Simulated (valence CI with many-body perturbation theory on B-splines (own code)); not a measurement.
Rn⁵³⁺: one-electron terms

Method: relativistic CI+MBPT: five valence electrons over a frozen Dirac-Fock core [Ar] 3d10, a basis of 11 s, 11 p, 10 d, 8 f, 5 g, 2 h functions for each j, with the one-electron correlation potential Σ1 (screened to all orders), the two-electron term Σ2, the three-electron term Σ3, Breit, model QED; selected single and double excitations, second order for the rest, scaled by the run's own slope (own B-spline code, finite nucleus).

The last digits are not significant, and no measured levels were compared; by estimate large intervals hold to a few tenths of a per cent, small ones and those within an open d or f shell to about a per cent. Among the levels kept, up to 2100 cm⁻¹ of a level comes from second order outside the variational space, and about a tenth of that is noise between levels of different J, which matters for small intervals.

These are the spectroscopic orbitals of the CI (the correlating ones are not listed), shaped by the core and the other valence electrons. h is the expectation value of the core's Dirac-Fock operator, without the valence repulsion; Σ1 is computed up to l = 3 at one energy for each symmetry, that of its lowest orbital but kept below the first core excitation, so for empty shells it is not the orbital's own correlation shift; Breit and QED include the response of the core, and the two lowest orbitals of each symmetry also the frequency dependence of Breit exchange, which makes a step in that column.

```tsv
Orbital	h (hartree)	Σ1 (cm⁻¹)	Breit (cm⁻¹)	QED (cm⁻¹)	⟨r⟩ (bohr)
4s1/2	-138.94	-15805	27118	20664	0.3200
5s1/2	-83.618	-5782	12164	9530	0.5353
6s1/2	-55.841	-2817	6346	5096	0.8079
7s1/2	-39.927	-1610	3777	3053	1.135
8s1/2	-29.962	-1013	2432	1973	1.518
9s1/2	-23.311	-680	1657	1349	1.956
4p1/2	-134.18	-17103	42392	1974	0.3152
5p1/2	-81.273	-6302	19217	925	0.5355
6p1/2	-54.534	-3115	10160	505	0.8119
7p1/2	-39.127	-1794	6099	305	1.143
8p1/2	-29.437	-1134	3948	199	1.530
9p1/2	-22.948	-765	2703	137	1.972
4p3/2	-125.84	-13863	23100	3309	0.3380
5p3/2	-77.316	-5479	10681	1563	0.5645
6p3/2	-52.347	-2792	6441	859	0.8471
7p3/2	-37.792	-1635	3903	523	1.185
8p3/2	-28.563	-1045	2544	342	1.578
9p3/2	-22.345	-710	1751	236	2.026
4d3/2	-118.75	-16407	19100	-821	0.3238
5d3/2	-73.891	-6275	8922	-354	0.5582
6d3/2	-50.442	-3192	4900	-188	0.8472
7d3/2	-36.623	-1869	2988	-112	1.192
8d3/2	-27.795	-1196	1957	-72.4	1.591
4d5/2	-116.99	-15144	12187	62.7	0.3299
5d5/2	-73.029	-5799	5477	61.5	0.5656
6d5/2	-49.956	-2952	3027	42.9	0.8561
7d5/2	-36.322	-1731	1829	29.4	1.202
8d5/2	-27.595	-1108	1192	20.6	1.603
4f5/2	-109.55	-15672	8410	-645	0.2965
5f5/2	-69.685	-5070	3556	-302	0.5412
6f5/2	-48.132	-2526	1863	-168	0.8388
7f5/2	-35.213	-1483	1111	-103	1.192
4f7/2	-109.04	-14733	3828	-279	0.2991
5f7/2	-69.399	-4786	1665	-119	0.5443
6f7/2	-47.963	-2397	902	-63.7	0.8424
7f7/2	-35.105	-1412	546	-38.3	1.196
5g7/2	-67.577		414	-77.2	0.4933
6g7/2	-46.943		334	-52.5	0.7953
7g7/2	-34.477		233	-35.5	1.153
5g9/2	-67.454		35.5	4.9	0.4948
6g9/2	-46.871		30.5	-4.4	0.7970
7g9/2	-34.431		19.3	-5.1	1.155
6h9/2	-46.641				0.7163
6h11/2	-46.595				0.7174
```

Among the shells of the start configuration 4s2 4p3, Σ1 is largest in size for 4p1/2, where it is 0.058 % of h.

Lowest root of each symmetry, sizes in configuration state functions:

```csv
J,Parity,Roots,Reference,Variational,Second order,Change by selected CI (cm⁻¹),Change by second order (cm⁻¹)
1/2,even,13,64,31999,1084421,-14422,-325
3/2,even,19,107,31998,2355056,-14431,-579
5/2,even,19,118,31993,2993571,-14632,-763
7/2,even,13,96,31971,3298464,-13683,-1212
9/2,even,9,67,31990,2932422,-13833,-1038
11/2,even,2,31,31999,2085813,-26144,-358
1/2,odd,17,92,31999,1065921,-11462,-375
3/2,odd,29,158,31996,2167042,-10343,-576
5/2,odd,27,180,31998,2949938,-9144,-1026
7/2,odd,21,166,31989,3196686,-26929,-1230
9/2,odd,11,122,31995,2572261,-17647,-867
11/2,odd,3,74,31997,1967319,-23619,-502
```

Run time: the run behind this took 7.1 min on one thread of Intel Xeon Platinum 8259CL (Skylake/Cascade Lake). The host was shared, so the time is rough.
